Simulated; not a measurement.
Reaction (formal exchange of groups at a Ga–N bond): `C[NH][GaH][SH]` + `CCCCF` → `[F][GaH][SH]` + `CCCCNC`

Isolated molecules relaxed with PBE0-D4/def2-TZVP; ΔE leaves out vibrations. CBS: MP2 limit from def2 TZ/QZ plus the TZ coupled-cluster correction, frozen cores. DFT in def2-TZVPP. B3LYP here is the variant with VWN-RPA as its local correlation; programs differ in this. For Ga outer-core shells are correlated without core-valence functions, which leaves a few kJ/mol of doubt a bond. Scalar relativity is left out up to krypton. Each species was taken in one conformer, which may not be the lowest.

```tsv
level	ΔE (kJ/mol)	difference from CCSD(T)/CBS
r2SCAN-D4	-64.0	-3.7
PBE0-D4	-63.6	-3.3
B3LYP-D4	-61.8	-1.5
ωB97M-V	-65.3	-5.0
B2PLYP	-62.3	-2.0
PBE	-59.9	0.4
B3LYP	-58.3	2.0
HF/def2-TZVPP	-60.1	0.2
MP2/def2-TZVPP	-69.3	-9.0
CCSD/def2-TZVPP	-63.2	-2.9
CCSD(T)/def2-TZVPP	-63.7	-3.4
HF/def2-QZVPP	-61.3	-1.0
MP2/def2-QZVPP	-67.8	-7.5
HF/CBS(def2)	-61.5	-1.2
MP2/CBS(def2)	-65.9	-5.6
CCSD/CBS(def2)	-59.8	0.5
CCSD(T)/CBS	-60.3	0
```

Largest T1 diagnostic among the species: 0.014.

The D4 term adds −3.5 kJ/mol with B3LYP and −2.3 kJ/mol with PBE0; it sums over pairs of atoms, weighted by their polarisabilities, and B3LYP, whose exchange is more repulsive, gets the larger term. In def2-TZVPP, CCSD(T) changes the Hartree–Fock value by −3.7 kJ/mol (the triples alone add −0.5 kJ/mol) and MP2 changes it by −9.2 kJ/mol.

CCSD(T)/CBS has its own doubt, a few kJ/mol and more with outer-core shells, so smaller differences from it don't rank the levels.

Wall times of runs on species here (5 to 19 atoms): PBE0-D4/def2-TZVPP single point (4 runs), 1.6 to 3.3 s each on 2 to 4 threads, plus one NVIDIA H100 GPU for one of the runs; PBE0-D4/def2-TZVP vibrational analysis (3 runs), 77 s to 3.5 min each on 2 to 4 threads. They ran on various AMD EPYC, Arm Neoverse and Intel Xeon processors (where recorded). Some hosts and some GPUs were shared, and the program was a development build.
